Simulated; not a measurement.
`Cl[SiH2]CI` and `OCC[SiH2]Cl` differ in one atom or group.

PBE0-D4/def2-TZVP geometries, multiplicity 1. Each molecule was computed in one conformer, which needn't be the lowest.

Elements past krypton have def2 core potentials.  Spin–orbit coupling is left out; it splits and shifts lone-pair levels of the heavy atoms by tenths of an eV.

```json
{"property": "HOMO–LUMO gap (PBE/def2-TZVPP) / eV", "`Cl[SiH2]CI`": "4.14"}
{"property": "LUMO energy (PBE/def2-TZVPP) / eV", "`Cl[SiH2]CI`": "-2.13"}
{"property": "HOMO–LUMO gap (ωB97M-V/def2-TZVPP) / eV", "`Cl[SiH2]CI`": "10.25"}
{"property": "LUMO energy (B3LYP/def2-TZVPP) / eV", "`Cl[SiH2]CI`": "-1.46"}
{"property": "HOMO–LUMO gap (PBE0/def2-TZVPP) / eV", "`Cl[SiH2]CI`": "6.17"}
{"property": "size of the dipole moment (PBE/def2-TZVPP) / D", "`Cl[SiH2]CI`": "1.86"}
```

What does the change do to each property? (Best estimate.)

The program gave:
| property | `OCC[SiH2]Cl` | shift |
| --- | --- | --- |
| HOMO–LUMO gap (PBE/def2-TZVPP) / eV | 5.75 | 1.61 |
| LUMO energy (PBE/def2-TZVPP) / eV | -0.60 | 1.53 |
| HOMO–LUMO gap (ωB97M-V/def2-TZVPP) / eV | 12.37 | 2.12 |
| LUMO energy (B3LYP/def2-TZVPP) / eV | 0.06 | 1.52 |
| HOMO–LUMO gap (PBE0/def2-TZVPP) / eV | 8.26 | 2.09 |
| size of the dipole moment (PBE/def2-TZVPP) / D | 1.27 | -0.59 |

With PBE0 the HOMO falls by 0.57 eV and the LUMO rises by 1.52 eV, so the gap widens by about 2.09 eV. PBE moves the HOMO by -0.08 eV and ωB97M-V by -0.78 eV. Dipoles are sizes alone; their direction can turn.

B3LYP here is the variant with VWN-RPA as its local correlation; programs differ in this.

Positive LUMOs are unbound, so they and the gaps depend on the basis.

Wall times of runs on species here (8 to 12 atoms): PBE0-D4/def2-TZVPP single point (2 runs), 2.1 to 3.6 s each; wB97M-V/def2-TZVPP single point (2 runs), 7 to 14 s each; B97M-V/def2-TZVPP single point, 15 s; PBE0-D4/def2-TZVP relaxation (2 runs), 18 to 22 s each; PBE0-D4/def2-TZVP vibrational analysis, 3.6 min. They ran on 4 threads of Arm Neoverse V1 or Intel Xeon Platinum 8488C (where recorded). Some hosts were shared with other jobs. The program was a development build.
